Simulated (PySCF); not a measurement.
Dipole response of Fm⁷⁴⁺ (fermium, charge +74)

[Ar] 3d8, high-spin 3F determinant. Calculation: PySCF 2.14, in an uncontracted even-tempered set (17 s from 25 bohr⁻², ratio 2.5; 13 p from 33 bohr⁻², ratio 2.5; 7 d from 33 bohr⁻², ratio 2.5; 4 f from 130 bohr⁻², ratio 2.7; 3 g from 190 bohr⁻², ratio 2.7); scalar relativity by spin-free X2C-1e. Coupled (time-dependent) response in atomic units; α is the mean over directions.

```
method  mean α (bohr³)  C₆ (like pair)      S(−4)
   UHF       0.0004186       1.857e-05  9.256e-08
  PBE0       0.0004199       1.859e-05  9.548e-08
```

S(−4) is the Cauchy moment in α(ω) = α(0) + S(−4) ω² + …

Spin-orbit coupling is absent.

α(iu) at UHF:

```json
{"u (hartree)": "0", "α(iu) (bohr³)": "0.0004186"}
{"u (hartree)": "10.0", "α(iu) (bohr³)": "0.0004098"}
{"u (hartree)": "20.0", "α(iu) (bohr³)": "0.0003880"}
{"u (hartree)": "40.0", "α(iu) (bohr³)": "0.0003372"}
{"u (hartree)": "60.0", "α(iu) (bohr³)": "0.0002983"}
{"u (hartree)": "80.0", "α(iu) (bohr³)": "0.0002702"}
{"u (hartree)": "100", "α(iu) (bohr³)": "0.0002480"}
{"u (hartree)": "150", "α(iu) (bohr³)": "0.0002038"}
{"u (hartree)": "200", "α(iu) (bohr³)": "0.0001682"}
{"u (hartree)": "300", "α(iu) (bohr³)": "0.0001158"}
{"u (hartree)": "500", "α(iu) (bohr³)": "6.043e-05"}
```

A single London oscillator, α(iu) = α/(1 + u²/ω²), gives C₆ = (3/4) ω α². Matching the computed C₆ needs ω = 4 × 1.857e-05 / (3 × 0.0004186²) = 141 hartree.

For an ion, C₆ is the dispersion term alone; charge-induced terms of lower order in 1/R come first.

Spin-orbit coupling is strong in this species (close to jj coupling), so the high-spin LS determinant is a model state, not a physical level.
